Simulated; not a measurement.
Results of a calculation; reference values are marked as such.
Xe2+, 52 electrons, occupied as [Kr] 4d10 5s2 5p4. Code: a radial shooting solver on a logarithmic mesh with Libxc functionals. Model: scalar-relativistic Kohn-Sham, SCAN, spin-polarised, spherical densities, finite nucleus; open shells are filled with parallel spins first (spin-orbit coupling, left out, can overturn this in heavy ions); meta-GGA in the generalised Kohn-Sham scheme; Fermi nuclear charge, rms radius 4.7859 fm.

Normalised radial functions P(r) = r R(r), r in bohr:

| r | 5p up |
|---|---|
| 0.001085 | 0.0006 |
| 0.001459 | 0.0009 |
| 0.001961 | 0.0016 |
| 0.002637 | 0.0026 |
| 0.003545 | 0.0044 |
| 0.004767 | 0.0073 |
| 0.006409 | 0.0122 |
| 0.008616 | 0.0200 |
| 0.01158 | 0.0322 |
| 0.01558 | 0.0507 |
| 0.02094 | 0.0767 |
| 0.02815 | 0.1101 |
| 0.03785 | 0.1462 |
| 0.0513 | 0.1727 |
| 0.06897 | 0.1652 |
| 0.09273 | 0.0987 |
| 0.1247 | -0.0343 |
| 0.1676 | -0.1887 |
| 0.2254 | -0.2577 |
| 0.303 | -0.1346 |
| 0.4073 | 0.1545 |
| 0.5477 | 0.3856 |
| 0.7363 | 0.2993 |
| 0.99 | -0.1184 |
| 1.331 | -0.5905 |
| 1.804 | -0.8038 |
| 2.425 | -0.6619 |
| 3.261 | -0.3507 |
| 4.384 | -0.1127 |
| 5.894 | -0.0197 |
| 7.924 | -0.0016 |
| 10.65 | 0.0000 |

5p up: eigenvalue -27.855 eV, 3 radial nodes at r = 0.117, 0.352, 0.923 bohr, <r> = 2.08 bohr, 90 % of the charge inside 3.01 bohr.

Empty levels of this run are not shown, since the potential may be unsettled where no density lies.

Timing: the calculation behind this took 0.38 s (wall time) on one thread (processor not recorded).
